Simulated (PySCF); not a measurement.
Q: Write Cartesian coordinates for Ag(CO)(CN), `N#[C][Ag]<-[C-]#[O+]` as optimised with PBE0-D3(BJ)/def2-SVP. (Singlet state.)

A: 
```xyz
5
C2AgNO angstrom
Ag     0.0091   -0.0070   -0.0081
C      0.0858    0.0379    2.0214
O      0.1299    0.0559    3.1447
C     -0.0612   -0.0720   -2.0289
N     -0.0888   -0.1253   -3.1912
```

Any rigid rotation of these coordinates is as good. Atoms count from 1 in this order. The 5 heavy atoms lie on one line within 0.05 Å.

Bonds between heavy atoms (Å): Ag1–C2 2.031, Ag1–C4 2.023, C2–O3 1.124, C4–N5 1.164.

Computed with PBE0-D3(BJ)/def2-SVP geometry optimisation, gas phase, def2 core potentials past Kr in PySCF.

No PBE0-D3(BJ)/def2-SVP frequencies stand behind this structure, so it isn't proved a minimum.

The run took 49 s on Intel Xeon Platinum 8259CL at 2.50 GHz, one thread, shared host with 96 logical CPUs at a one-minute load of 70, and the process peaked at 0.35 GiB of memory. This is the geometry optimisation.
